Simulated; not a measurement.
Reactions of C2H5GaSi (`C#C[SiH2][GaH2]`).

Program: an electronic-structure code. Geometries: PBE0-D4/def2-TZVP. ΔE: electronic, gas phase. CCSD(T)/CBS is the MP2 limit (def2-TZVPP, def2-QZVPP) plus CCSD(T) − MP2 in def2-TZVPP, frozen cores. This one scheme is used for every species. For Ga, Ge outer-core shells are correlated without core-valence functions, which leaves a few kJ/mol of doubt a bond. Scalar relativity is left out up to krypton. Each species was taken in one conformer, which may not be the lowest. Close contacts that the SMILES don't draw, and that count in the energies: Ga···S 2.53 Å in `S[PH][GaH2]`.

Task: Order these by ΔE at CCSD(T)/CBS, lowest first. (Estimate.)
A. `C#C[SiH2][GaH2]` + H₂S → `C#C[SiH2]S` + `[GaH3]`
B. `C#C[SiH2][GaH2]` + PH₃ → `P[SiH2][GaH2]` + `C#C`
C. `C#C[SiH2][GaH2]` + `[Cl][GeH]([Cl])[Cl]` → `C#[C][Ge]([Cl])([Cl])[Cl]` + `[SiH3][GaH2]`
D. `C#C[SiH2][GaH2]` + `PS` → `S[PH][GaH2]` + `C#C[SiH3]`
E. `C#C[SiH2][GaH2]` + `[CH3][AlH][OH]` → `[CH3][AlH][O][SiH2][GaH2]` + `C#C`
F. `C#C[SiH2][GaH2]` + `CBF` → `C#C[SiH2]B(C)F` + `[GaH3]`
G. `C#C[SiH2][GaH2]` + NH₃ → `N[SiH2][GaH2]` + `C#C`
H. `C#C[SiH2][GaH2]` + H–F → `F[SiH2][GaH2]` + `C#C`

Result: H (-0.82 eV), E (-0.64 eV), D (-0.54 eV), A (-0.37 eV), G (+0.01 eV), B (+0.13 eV), C (+0.24 eV), F (+0.46 eV).

Largest T1 diagnostic: 0.014, for `S[PH][GaH2]`.

Wall-clock times of runs on species here: PBE0-D4/def2-TZVP vibrational analysis (20 runs), 1.2 s to 3.6 min each. They ran on 2 threads of various AMD EPYC, Arm Neoverse and Intel Xeon processors (where recorded), plus one NVIDIA H100 GPU for 2 of the runs. Some shared hosts and GPUs; development build.
